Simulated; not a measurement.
One change: `CCN([SiH3])C(C)(C)C` becomes `C=CN([SiH3])C(C)(C)C`.

PBE0-D4/def2-TZVP geometries, multiplicity 1. Each molecule was computed in one conformer, which needn't be the lowest.

```
                                          property  `CCN([SiH3])C(C)(C)C`
                HOMO energy (PBE0/def2-TZVPP) / eV                  -6.21
               LUMO energy (B3LYP/def2-TZVPP) / eV                   0.53
                LUMO energy (PBE0/def2-TZVPP) / eV                   0.78
size of the dipole moment (ωB97M-V/def2-TZVPP) / D                   1.36
              HOMO–LUMO gap (PBE0/def2-TZVPP) / eV                   6.99
                 HOMO energy (PBE/def2-TZVPP) / eV                  -4.93
```

(1) What does the change do to each property? (Best estimate.)

## Answers

(1) The calculation gave: 
```
                                          property  `C=CN([SiH3])C(C)(C)C`  shift
                HOMO energy (PBE0/def2-TZVPP) / eV                   -5.93   0.28
               LUMO energy (B3LYP/def2-TZVPP) / eV                    0.39  -0.14
                LUMO energy (PBE0/def2-TZVPP) / eV                    0.60  -0.18
size of the dipole moment (ωB97M-V/def2-TZVPP) / D                    1.69   0.33
              HOMO–LUMO gap (PBE0/def2-TZVPP) / eV                    6.53  -0.46
                 HOMO energy (PBE/def2-TZVPP) / eV                   -4.83   0.10
```

With PBE0 the HOMO rises by 0.28 eV and the LUMO falls by 0.18 eV, so the gap narrows by about 0.46 eV. PBE moves the HOMO by 0.10 eV and ωB97M-V by 0.39 eV. Dipoles are sizes alone; their direction can turn.

Positive LUMOs are unbound, so they and the gaps depend on the basis.

B3LYP here is the variant with VWN-RPA as its local correlation; programs differ in this.

Wall times of runs on species here (23 to 25 atoms): PBE0-D4/def2-TZVPP single point (2 runs), 2.6 to 6.5 s each; B97M-V/def2-TZVPP single point (2 runs), 3.6 to 7.5 s each; wB97M-V/def2-TZVPP single point (2 runs), 4.8 to 13 s each; PBE0-D4/def2-TZVP relaxation (2 runs), 15 to 22 s each. They ran on one NVIDIA H100 GPU, with 4 threads of AMD EPYC 7R13. The hosts and some GPUs were shared with other jobs. The program was a development build.
